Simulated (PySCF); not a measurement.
Computed shifts of a molecule C3H3BFNO, PySCF with HF/pcSseg-1, GIAO, gas phase, equivalent atoms averaged, in ppm (number of nuclei): ¹⁹F: -90.5 (1). ¹⁵N: 319.9 (1). ¹³C: 193.5 (1), 171.9 (1), 112.7 (1). ¹H: 9.34 (1), 8.04 (1), 6.41 (1). References: ¹⁹F against CFCl3 (σ = 238.5 ppm); ¹¹B against BF3 (σ = 102.7 ppm); ¹⁵N against NH3 (σ = 267.3 ppm); ¹³C against TMS (σ = 192.6 ppm); ¹⁷O against H2O (σ = 333.0 ppm); ¹H against TMS (σ = 31.99 ppm), references at their B3LYP-D3(BJ)/def2-TZVP geometries, non-relativistic. Geometry: B3LYP-D3(BJ)/def2-SVP. Other conformers were not sampled.

Task: Which structure fits?
A) FB1N=CC=CO1
B) O=C[C@H]1N=CB1F
C) N#C/C=C/B(O)F
D) C=CB(F)OC#N

Result: A, FB1N=CC=CO1
